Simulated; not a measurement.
Values are calculated unless marked as measured or tabulated.
Problem. Neutral bohrium, [Rn] 5f14 6d5 7s2. Level of theory: non-relativistic Kohn-Sham, LDA (Slater exchange, Perdew-Wang correlation), spin-polarised, spherical densities, point nucleus (a radial shooting solver on a logarithmic mesh with Libxc functionals). Every spin shell is full or empty, so the densities are truly spherical. Functionals are evaluated on that one density, not self-consistently. Rank these orbital-free kinetic functionals by their error against the exact value of the orbitals, and give that value: Thomas-Fermi, von Weizsacker, TF + vW/9, TF + vW/5, LC94, revAPBEK, Perdew 92, Thakkar, Pearson, LKT, PG1, DePristo-Kress, Ernzerhof.

Solution. Exact: 36718.8 hartree. From best to worst, with 100 (|E| - |E exact|)/|E exact| (equal figures are ties): LC94 +0.04, revAPBEK +0.17, DePristo-Kress -0.20, Ernzerhof -0.45, Perdew 92 -0.62, TF + vW/9 -0.63, Pearson -0.75, Thakkar -0.85, TF + vW/5 +2.22, Thomas-Fermi -4.19, PG1 +11.09, LKT +14.26, von Weizsacker -67.93.

Time and hardware: the run behind this took 0.33 s (wall time) on one thread of Arm Neoverse V2. The host was shared with other jobs, which can slow a run.
